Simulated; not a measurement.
Reactions of `CBCOC`.

Calculated with an electronic-structure code (gas phase, PBE0-D4/def2-TZVP geometries, no zero-point term in ΔE). CCSD(T)/CBS adds triple-zeta CCSD(T) − MP2 to the extrapolated MP2 energy (def2 sets, frozen cores). This one scheme is used for every species. Double bonds are as drawn, so ΔE can hold a change between cis and trans. Functionals use def2-TZVPP. For Mg outer-core shells are correlated without core-valence functions, which leaves a few kJ/mol of doubt a bond. One conformer a species, not always the lowest.

```csv
reaction,HF/CBS(def2) (eV),CCSD/CBS(def2) (eV),B2PLYP (eV),CCSD(T)/CBS(def2) (eV)
`CBCOC` + `N[SiH3]` → `CBN[SiH3]` + `COC`,-1.33,-1.32,-1.34,-1.33
`CBCOC` + `NCS` → `CBSCN` + `COC`,-1.00,-1.08,-1.15,-1.13
`CBCOC` + `[SH][Mg][SH]` → `C[S][Mg][SH]` + `CBCO`,0.09,-0.02,0.01,-0.03
`CBCOC` + H–F → `CBCF` + CH₃OH,0.02,0.21,0.15,0.24
`CBCOC` + `BNC` → `BN(C)BC` + `COC`,-0.94,-0.92,-0.90,-0.93
`CBCOC` + `N[SiH](N)S` → `CB[SiH](N)N` + `COCS`,1.66,1.59,1.58,1.57
`CBCOC` + `CCCSC` → `CCCSCC` + `BCOC`,0.50,0.54,0.57,0.54
`CBCOC` + CH₃NH₂ → `CNCOC` + `BC`,0.39,0.44,0.43,0.43
`CBCOC` + `NC[SiH3]` → `CBNC[SiH3]` + `COC`,-1.44,-1.46,-1.51,-1.48
`CBCOC` + `O/C=C\Cl` → `CB/C=C/Cl` + `COCO`,-0.39,-0.34,-0.35,-0.35
```

Largest T1 diagnostic: 0.013, for `CBSCN`.

Wall times of runs on species here: PBE0-D4/def2-TZVP vibrational analysis (19 runs), 1.2 s to 9.6 min each. They ran on 2 to 4 threads of various Arm Neoverse and Intel Xeon processors (where recorded). Some shared hosts; development build.
